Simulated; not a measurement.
The same substitution along the group B, Ga, In.

Program: an electronic-structure code. Geometries: PBE0-D4/def2-TZVP. ΔE: electronic, gas phase. CBS: MP2 limit from def2 TZ/QZ plus the TZ coupled-cluster correction, frozen cores. This one scheme is used for every species. Functionals use def2-TZVPP. def2 core potentials past Kr. For Ga, In outer-core shells are correlated without core-valence functions, which leaves a few kJ/mol of doubt a bond. Scalar relativity is left out up to krypton. Each species was taken in one conformer, which may not be the lowest.

```csv
reaction,CCSD(T)/CBS(def2) (kcal/mol)
`BC(C)C` + CH₃OH → `COC(C)C` + BH₃,?
`C[CH](C)[GaH2]` + CH₃OH → `COC(C)C` + `[GaH3]`,8.3
`C[CH](C)[InH2]` + CH₃OH → `COC(C)C` + `[InH3]`,5.8
```

Fill in the missing values. (An estimate is asked.)

The calculation gave: `BC(C)C` + CH₃OH → `COC(C)C` + BH₃: +13.1 kcal/mol.

Largest T1 diagnostic: 0.014, for `[InH3]`.

Wall times of runs on species here: PBE0-D4/def2-TZVP vibrational analysis (8 runs), 3.5 s to 10 min each. They ran on 2 to 4 threads of Arm Neoverse V2 (where recorded). Some shared hosts; development build.
